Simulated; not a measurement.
**Relative stability**

The two ends of one reaction step of CH₅InOS, singlet (PBE0-D4/def2-TZVP).

A:

```xyz
9
angstrom
In -0.2161 -0.2401 -0.3209
O 0.5226 0.3999 -2.0571
S -1.8314 -1.9123 -0.8110
H -1.6189 -1.7828 -2.1324
C 0.4055 0.5128 1.5795
H 1.1894 1.0842 -1.9677
H -0.1452 0.0185 2.3783
H 0.2209 1.5866 1.6215
H 1.4731 0.3333 1.7098
```

B:

In1  (-0.634, -0.735, 0.268)
O2  (0.018, 0.338, -1.919)
S3  (-1.773, -2.149, -1.002)
H4  (-0.537, -0.385, -2.273)
C5  (0.381, 0.502, 1.647)
H6  (0.871, 0.275, -2.359)
H7  (0.039, 0.297, 2.661)
H8  (0.182, 1.544, 1.395)
H9  (1.453, 0.313, 1.582)
(Å)

Basis: def2-TZVPP; cores frozen in the correlated methods. Filled d shells of the heavier atoms are correlated. Core potentials replace the inner electrons of the atoms past krypton. The def2 sets are not built for correlating such inner shells, so the correlated values are less sure here. B3LYP uses VWN-RPA correlation.

Which structure is lower at CCSD(T), and by how much? (To be estimated.)

The calculation gives: A, by 8.54 kcal/mol (electronic energy, against the other). By their contacts, A is CH₅InOS ([CH3][In]([OH])[SH]) and B is CH₅InOS ([CH3][In]([OH2])[S]).

All methods give the same order:

| method | E(B) − E(A) (kcal/mol) |
| --- | --- |
| SPW92 | 4.58 |
| PBE-D4 | 5.44 |
| BLYP-D4 | 5.60 |
| r2SCAN-D4 | 7.15 |
| B97M-V | 7.14 |
| PBE0-D4 | 6.78 |
| B3LYP-D4 | 6.75 |
| r2SCAN0-D4 | 7.54 |
| BHLYP-D4 | 8.53 |
| CAM-B3LYP-D4 | 9.31 |
| wB97X-V | 10.90 |
| wB97M-V | 8.83 |
| B2PLYP | 7.65 |
| PBE-QIDH | 8.22 |
| RPA on PBE | 9.27 |
| HF | 11.54 |
| MP2 | 7.53 |
| CCSD | 9.55 |
| CCSD(T) | 8.54 |

T1 diagnostic: at most 0.016.

Labels in which every atom is bracketed show which atoms are joined, not bond orders.

For scale, one of the runs: CCSD(T)/def2-TZVPP, 224 basis functions, launched by `dft run in.yaml --threads 4 --pin off --events-out ev --progress --plain --max-ram 9574MiB`. Time: 2.4 min of wall clock on 4 CPU threads of an Arm Neoverse V1; the host was shared. Peak host memory: 3.9 GiB.
